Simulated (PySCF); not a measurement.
A geometry optimisation on `C1CC[N]([Ga]2[CH2]CC[CH2]2)C1`.

Method: PBE0-D3(BJ)/def2-SVP geometry optimisation, gas phase (PySCF 2.14.0). Start geometry: GFN2-xTB. A driver script takes a list of jobs; this job's settings line and coordinates (Å) are shown.

Command:
```bash
OMP_NUM_THREADS=1 python probes_run.py task.json out
```

Input:
```
{"job": {"xc": "PBE0", "basis": "def2-SVP", "d3": "d3bj", "grid": 1, "shake": 0.01, "kind": "geom"}, "charge": 0, "multiplicity": 1}
C     -3.087220    -0.668130    -0.037980
C     -2.925250     0.264340    -1.271900
C     -1.936010     1.333470    -0.802910
N     -1.155630     0.720610     0.297390
Ga     0.567770     0.096160     0.142930
C      2.163470     0.728780    -0.995560
C      3.298060     0.297630    -0.039440
C      3.016840    -1.072630     0.589230
C      1.708890    -1.054390     1.437420
C     -2.214930    -0.006890     1.045560
H     -4.155790    -0.697450     0.287120
H     -2.756770    -1.653050    -0.255820
H     -2.527100    -0.284780    -2.112870
H     -3.872070     0.722220    -1.588950
H     -2.462780     2.206410    -0.422540
H     -1.230190     1.672460    -1.576020
H      2.217930     1.804200    -1.213620
H      2.244210     0.193900    -1.937970
H      3.372530     1.026730     0.770390
H      4.226590     0.263120    -0.552140
H      3.840940    -1.367590     1.200500
H      2.914570    -1.832080    -0.222290
H      1.362760    -2.061950     1.593930
H      1.877090    -0.574380     2.379700
H     -1.743640    -0.750020     1.714030
H     -2.812450     0.717920     1.634780
```

Output:
```
step   0  E = -2292.90025045  max force = 0.047511
step   1  E = -2292.91286050  max force = 0.011819
step   2  E = -2292.91381337  max force = 0.004664
step   3  E = -2292.91423321  max force = 0.004293
step   4  E = -2292.91473958  max force = 0.003079
step   5  E = -2292.91505743  max force = 0.002509
step   6  E = -2292.91526176  max force = 0.001756
step   7  E = -2292.91535002  max force = 0.001100
step   8  E = -2292.91539169  max force = 0.000815
step   9  E = -2292.91541229  max force = 0.000566
step  10  E = -2292.91541790  max force = 0.000470
step  11  E = -2292.91541570  max force = 0.000306
step  12  E = -2292.91541527  max force = 0.000256
step  13  E = -2292.91541486  max force = 0.000134
optimisation converged
```

Energies in Eh; «max force» is the largest Cartesian gradient component in Eh/bohr.

Question: How much energy does the optimisation release, in eV?

Answer: E(step 0) − E(last step) = 0.015164 Eh, which is 0.413 eV.

In short: final energy -2292.91541 Eh after 13 steps; dipole 0.87 D.

Question: Estimate the wall time. Hardware: Arm Neoverse V1, one thread, no GPU, shared host. And the peak memory of the process?

Answer: About 9.5 min, with 1.1 GiB resident at the peak, the Python interpreter and its libraries included.
Labels such as C1 count atoms from 1, the log's own numbers from 0.
